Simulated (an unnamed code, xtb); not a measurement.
Relative energy of two isomers of C5H8NS+

Structure a is `CC[n+]1ccsc1`, a singlet and structure b is `Cc1c[n+](C)cs1`, a singlet. Both are isolated ions in the gas phase, relaxed with r2SCAN-D4/def2-SVP; the shapes shown needn't be the lowest conformers.

a (Å):

```yaml
atoms:
  - { symbol: C, position_ang: [-1.3159, 0.4085, -1.9495] }
  - { symbol: C, position_ang: [0.1040, 0.8524, -1.6461] }
  - { symbol: C, position_ang: [0.3120, 0.4657, 0.8315] }
  - { symbol: C, position_ang: [0.9095, -0.3483, 1.7481] }
  - { symbol: C, position_ang: [1.5012, -0.8847, -0.5497] }
  - { symbol: N, position_ang: [0.6631, 0.1462, -0.4648] }
  - { symbol: S, position_ang: [1.9084, -1.5147, 0.9669] }
  - { symbol: H, position_ang: [-1.6789, 0.9620, -2.8276] }
  - { symbol: H, position_ang: [-1.9991, 0.6210, -1.1137] }
  - { symbol: H, position_ang: [-1.3610, -0.6660, -2.1808] }
  - { symbol: H, position_ang: [0.7869, 0.6511, -2.4835] }
  - { symbol: H, position_ang: [0.1636, 1.9277, -1.4203] }
  - { symbol: H, position_ang: [-0.3682, 1.2969, 1.0214] }
  - { symbol: H, position_ang: [0.8189, -0.3167, 2.8348] }
  - { symbol: H, position_ang: [1.8791, -1.2708, -1.4985] }
```

b (Å):

```xyz
15

C    -2.0111    0.7639   -1.0964
C    -0.8545   -0.0800   -0.6946
C     0.2956   -0.3507   -1.3863
C     2.4570   -1.5983   -1.2679
C     0.7195   -1.5598    0.4879
N     1.1654   -1.1823   -0.7065
S    -0.8017   -0.9088    0.8408
H    -1.8337    1.1862   -2.0945
H    -2.1630    1.5958   -0.3910
H    -2.9420    0.1766   -1.1298
H     0.5673    0.0162   -2.3769
H     2.9666   -2.2520   -0.5516
H     3.0708   -0.7075   -1.4587
H     2.2836   -2.1413   -2.2070
H     1.2808   -2.2154    1.1563
```

Energies in hartree; the thermal terms are from GFN2-xTB frequencies at re-optimised GFN2-xTB minima (ideal gas, soft modes damped towards free rotors, one conformer each, 298.15 K, 1 atm) and include the zero-point energy:

```
                              a           b
E, CCSD(T)/def2-SVP  −646.501549  −646.507056
    E, MP2/def2-SVP  −646.404252  −646.410405
  E, MP2/def2-TZVPP  −647.039537  −647.044198
  zero-point energy     0.121206     0.119921
       H(298 K) − E     0.129187     0.128551
       G(298 K) − E     0.089618     0.087579
```

Question: Correct the CCSD(T) difference for the basis set by the MP2 change, then work out ΔE, ΔE₀, ΔH and ΔG for a → b in kcal/mol (1 Eh = 627.51 kcal/mol) and the equilibrium ratio [b]/[a].

Answer: 1. Differences b − a: CCSD(T) −0.005507, MP2 in the small set −0.006153, MP2 in the large set −0.004661 Eh.
2. ΔE = −0.005507 + (−0.004661 − (−0.006153)) = −0.004015 Eh = −2.52 kcal/mol.
3. ΔE₀ = ΔE + ΔZPE = −0.004015 + (−0.001285) Eh = −3.33 kcal/mol.
4. ΔH = ΔE + (−0.000636) Eh = −2.92 kcal/mol.
5. ΔG = ΔE + (−0.002039) Eh = −3.80 kcal/mol, so ΔS = (ΔH − ΔG)/T = +12.4 J/(mol K).
6. kT = 0.9442 mEh, so K = [b]/[a] = exp(−ΔG/kT) = exp(+6.41) ≈ 610.

Structure b is favoured at this temperature. An error of 1 kcal/mol in ΔG would change K by a factor of 5.4. Mirror images and further conformers aren't counted.

As drawn, both hold the same kinds of bond in the same numbers. Structure a has 1 methyl group, b 2.

Other levels gave ΔE = −4.9 (GFN2-xTB); −2.9 (HF/STO-3G, GFN2-xTB geometries); −5.0 (r2SCAN-D4/def2-SVP//GFN2-xTB); −4.6 (r2SCAN-D4/def2-SVP); −3.6 (HF/def2-SVP); −3.9 (MP2/def2-SVP); −3.5 (CCSD(T)/def2-SVP) kcal/mol. The correlated steps freeze 11 core orbitals. Programs: unnamed code, xtb 6.7.1.

Wall time of the runs with 15 atoms in the input: unnamed code (10 runs), 0.22 to 31 s each. They ran on 4 threads of Arm Neoverse V1. The hosts were shared with other jobs. The unnamed code was a development build.
